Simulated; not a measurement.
All-electron atom: Nd4+ in [Xe] 4f2. All-electron calculation, scalar-relativistic Kohn-Sham, SCAN, spin-polarised, spherical densities, finite nucleus; open shells are filled with parallel spins first (spin-orbit coupling, left out, can overturn this in heavy ions); meta-GGA in the generalised Kohn-Sham scheme; Fermi nuclear charge, rms radius 4.9123 fm. Program: a radial shooting solver on a logarithmic mesh with Libxc functionals.

Normalised radial functions P(r) = r R(r), r in bohr:

```
   r/bohr * 5s down, o 5p up (the largest magnitude, 1.01, reaches the edge; | marks zero, & curves that meet)
 0.001921                             o *
   0.0022                             o *
 0.002521                             o *
 0.002888                             o *
 0.003336                             o  *
 0.003821                             o  *
 0.004378                             o  *
 0.005056                             o  *
 0.005793                             o   *
 0.006637                             |o  *
 0.007604                             |o  *
 0.008781                             |o  *
  0.01006                             |o  *
  0.01153                             |o  *
  0.01321                             | o *
  0.01525                             | o *
  0.01747                             |  &
  0.02002                             |  &
  0.02293                             | * o
  0.02649                             |*  o
  0.03035                             *    o
  0.03477                           * |    o
  0.04015                          *  |     o
    0.046                        *    |     o
   0.0527                       *     |     o
  0.06038                      *      |     o
  0.06973                      *      |    o
  0.07989                       *     |   o
  0.09153                         *   | o
   0.1049                           * o
   0.1211                          o  |*
   0.1387                       o     |    *
    0.159                     o       |       *
   0.1836                    o        |         *
   0.2103                    o        |         *
    0.241                      o      |       *
   0.2761                          o  |  *
   0.3188                          *  | o
   0.3653                     *       |      o
   0.4185                *            |          o
   0.4794              *              |            o
   0.5537                *            |            o
   0.6344                      *      |        o
   0.7268                             |* o
   0.8327                        o    |         *
   0.9616               o             |                  *
    1.102         o                   |                        *
    1.262     o                       |                          *
    1.458    o                        |                         *
     1.67      o                      |                     *
    1.913         o                   |                *
    2.192              o              |          *
    2.532                   o         |      *
      2.9                       o     |   *
    3.323                          o  | *
    3.807                            o|*
    4.397                            o*
    5.037                             &
```

5s down: eigenvalue -83.687 eV, 4 radial nodes at r = 0.0290, 0.115, 0.301, 0.714 bohr, <r> = 1.41 bohr, 90 % of the charge inside 2.01 bohr. 5p up: eigenvalue -63.599 eV, 3 radial nodes at r = 0.102, 0.303, 0.762 bohr, <r> = 1.57 bohr, 90 % of the charge inside 2.25 bohr.

The calculation behind this took 0.27 s of wall time on one thread (processor not recorded).
